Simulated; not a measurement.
Reactions of C$_{2}$H$_{9}$NSi$_{2}$, SMILES `CC([SiH3])=N[SiH3]`.

Calculated with an electronic-structure code (gas phase, PBE0-D4/def2-TZVP geometries, no zero-point term in ΔE). CCSD(T)/CBS is the MP2 limit (def2-TZVPP, def2-QZVPP) plus CCSD(T) − MP2 in def2-TZVPP, frozen cores. This one scheme is used for every species. Double bonds are as drawn, so ΔE can hold a change between cis and trans. Functionals use def2-TZVPP. Elements past krypton have def2 core potentials. For Cd, Sb, Se outer-core shells are correlated without core-valence functions, which leaves a few kJ/mol of doubt a bond. Scalar relativity is left out up to krypton. Each species was taken in one conformer, which may not be the lowest. Close contacts that the SMILES don't draw, and that count in the energies: Cl···B 2.30 Å in `CBC(C)Cl`.

| reaction | PBE-D4 (kJ/mol) | CCSD(T)/CBS(def2) (kJ/mol) |
| --- | --- | --- |
| `C/C([SiH3])=N\[SiH3]` + `CBC(C)Cl` → `CBC([SiH3])Cl` + `CC(C)=N[SiH3]` | -26 | -32 |
| `C/C([SiH3])=N\[SiH3]` + `[CH3][Al]([F])[SH]` → `[CH3][Al]([F])[S][SiH3]` + `C/C=N\[SiH3]` | -74 | -78 |
| `C/C([SiH3])=N\[SiH3]` + `O[SiH2]S` → `O[SiH2]S[SiH3]` + `CC(=N)[SiH3]` | -38 | -38 |
| `C/C([SiH3])=N\[SiH3]` + `[OH][Cd][F]` → `[F][Cd][O][SiH3]` + `CC(=N)[SiH3]` | -63 | -79 |
| `C/C([SiH3])=N\[SiH3]` → `CC(=N)[SiH3]` + `[SiH2]` | 263 | 260 |
| `C/C([SiH3])=N\[SiH3]` + `[OH][Cd][OH]` → `[OH][Cd][O][SiH3]` + `C/C=N\[SiH3]` | -103 | -123 |
| `C/C([SiH3])=N\[SiH3]` + `N=C[SeH]` → `N=C([SiH3])[SeH]` + `CC(=N)[SiH3]` | 25 | 27 |
| `C/C([SiH3])=N\[SiH3]` + `BC(C)(C)F` → `BC(C)(F)[SiH3]` + `C/N=C(\C)[SiH3]` | 55 | 76 |
| `C/C([SiH3])=N\[SiH3]` + `[OH][Sb]([F])[F]` → `[F][Sb]([F])[SiH3]` + `C/C(O)=N\[SiH3]` | 2 | 24 |
| `C/C([SiH3])=N\[SiH3]` → `N=CC[SiH2][SiH3]` | 4 | 15 |

Largest T1 diagnostic: 0.017, for `[OH][Cd][F]`.

Wall-clock times of runs on species here (3 to 14 atoms): CCSD(T)/def2-QZVPP single point, 2.1 s on 2 threads; PBE0-D4/def2-TZVPP single point (24 runs), 0.25 to 6 s each on 2 to 4 threads; PBE0-D4/def2-TZVP relaxation (24 runs), 1.3 s to 2.4 min each on 2 to 4 threads; CCSD(T)/def2-TZVPP single point (24 runs), 0.35 s to 14 min each on 2 to 4 threads. They ran on various AMD EPYC, Arm Neoverse and Intel Xeon processors (where recorded). Some hosts were shared, and the program was a development build.
